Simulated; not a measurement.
Computed with an electronic-structure code on PBE0-D4/def2-TZVP structures; ΔE is electronic, products minus reactants. CCSD(T)/CBS adds triple-zeta CCSD(T) − MP2 to the extrapolated MP2 energy (def2 sets, frozen cores). This one scheme is used for every species. Functionals use def2-TZVPP. Each species was taken in one conformer, which may not be the lowest.

`O=C[SiH2][SiH2]F` + SiH₄ → `O=C[SiH2][SiH2][SiH3]` + H–F  (formal exchange of groups at the Si–F bond)

| level | ΔE (eV) |
| --- | --- |
| PBE-D4 | 0.89 |
| ωB97M-V | 1.18 |
| PBE0 | 1.00 |
| MP2/CBS(def2) | 1.13 |

**Question.** What does CCSD(T)/CBS give? (Best estimate.)

**Answer.** The program gave: +1.10 eV. The listed levels differ from it by -0.21, 0.08, -0.10, 0.03 eV.

Largest T1 diagnostic among the species: 0.016.

The D4 term adds −0.13 eV with B3LYP and −0.07 eV with PBE0; it sums over pairs of atoms, weighted by their polarisabilities, and B3LYP, whose exchange is more repulsive, gets the larger term. From PBE to PBE0 (25 % exact exchange), in def2-TZVPP and without D4, ΔE moves by +0.04 eV.

B3LYP here is the variant with VWN-RPA as its local correlation; programs differ in this.

CCSD(T)/CBS has its own doubt, a few kJ/mol and more with outer-core shells, so smaller differences from it don't rank the levels.

Wall times of runs on species here (2 to 13 atoms): B97M-V/def2-TZVPP single point (2 runs), 0.45 to 2 s each on 2 threads; CCSD(T)/def2-TZVPP single point (4 runs), 0.25 s to 5.5 min each on 2 to 4 threads. The processor was Arm Neoverse V1 (where recorded). Some hosts were shared, and the program was a development build.
